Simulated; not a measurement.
PBE exchange is replaced step by step with exact exchange (0 % is PBE, 25 % PBE0; no dispersion term), basis def2-SVP. System: MoO octamethylporphyrin (C₂₈H₂₈MoN₄O). The state is a singlet with charge 0. Geometry: PBE-D4/def2-SVP, each spin state at its own.

Geometry of the singlet:

Cartesian coordinates in Å:
```
C -2.065 -4.288 3.064
C -1.069 -3.517 2.258
C 0.263 -3.809 2.021
C 1.069 -4.968 2.511
C 0.776 -2.746 1.174
C 2.072 -2.682 0.667
C 2.592 -1.651 -0.129
N 1.894 -0.529 -0.541
C 2.801 0.246 -1.243
C 2.540 1.514 -1.784
C 1.330 2.200 -1.706
N 0.174 1.689 -1.140
C -0.794 2.668 -1.291
C -2.085 2.622 -0.753
C -2.629 1.605 0.044
N -1.983 0.423 0.347
C -2.841 -0.295 1.159
C -2.551 -1.559 1.689
C -1.346 -2.260 1.579
N -0.217 -1.819 0.906
C -4.066 0.446 1.373
C -5.223 -0.032 2.191
C -3.934 1.640 0.671
C -4.917 2.759 0.540
C -0.247 3.813 -2.003
C -1.017 5.046 -2.353
C 1.085 3.527 -2.244
C 2.116 4.371 -2.924
C 4.093 -0.409 -1.298
C 5.309 0.154 -1.963
C 3.962 -1.598 -0.598
C 5.000 -2.639 -0.322
H -1.620 -5.205 3.494
H -2.466 -3.687 3.908
H -2.937 -4.597 2.449
H 1.508 -5.547 1.671
H 1.917 -4.636 3.147
H 0.458 -5.667 3.112
H 2.752 -3.508 0.918
H 3.367 2.012 -2.307
H -2.719 3.502 -0.927
H -3.337 -2.030 2.296
H -6.074 0.674 2.146
H -5.593 -1.019 1.842
H -4.948 -0.152 3.261
H -5.840 2.562 1.118
H -4.496 3.721 0.904
H -5.216 2.920 -0.517
H -0.396 5.769 -2.916
H -1.393 5.567 -1.446
H -1.904 4.811 -2.978
H 2.992 4.555 -2.268
H 2.502 3.883 -3.845
H 1.708 5.357 -3.219
H 5.632 1.107 -1.492
H 5.126 0.373 -3.036
H 6.164 -0.547 -1.909
H 4.700 -3.633 -0.718
H 5.972 -2.378 -0.784
H 5.175 -2.768 0.767
Mo -0.247 -0.320 -0.599
O -0.878 -1.043 -1.975
```

In the def2 sets Mo takes a core potential; there is no spin–orbit coupling. Single mean-field runs in def2-SVP are fitted with def2-universal-jkfit.

```tsv
exact exchange (%)	HOMO (eV)	LUMO (eV)	gap (eV)	triplet − singlet (kJ/mol)
0	-3.06	-2.77	0.29	32.3
5	-3.24	-2.68	0.56	33.5
15	-3.67	-2.51	1.16	37.9
25	-4.23	-2.33	1.89	43.9
35	-4.85	-2.16	2.70	50.5
50	-5.85	-1.89	3.96	60.0
```

Question: Fit a straight line to the column «triplet − singlet (kJ/mol)» against the share of exact exchange and predict its value at 10 %.

Answer: With x = exact exchange (%) and y = triplet − singlet (kJ/mol): mean x = 21.67, mean y = 43.02; Σ(x − x̄)(y − ȳ) = 1009, Σ(x − x̄)² = 1783; slope b = 0.5659, intercept a = ȳ − b·x̄ = 30.76. The residuals of the fitted rows reach 1.5. At x = 10 the line gives 30.76 + (0.5659 × 10) = 36.4; the run gave 35.4, 1.0 less than the line.

Cost: 14 timed runs behind this (inputs of 62 atoms) needed 4.3 to 17 s of wall time each (median 8 s), on one NVIDIA H100 GPU, with 2 threads of AMD EPYC 7R13. Launch command: `dft run in.yaml --threads 2 --pin off --events-out ev --progress --plain --max-ram 22528MiB --backend cuda --devices 0, --max-vram 18GiB`. The hosts and some GPUs were shared, and the program was a development build.
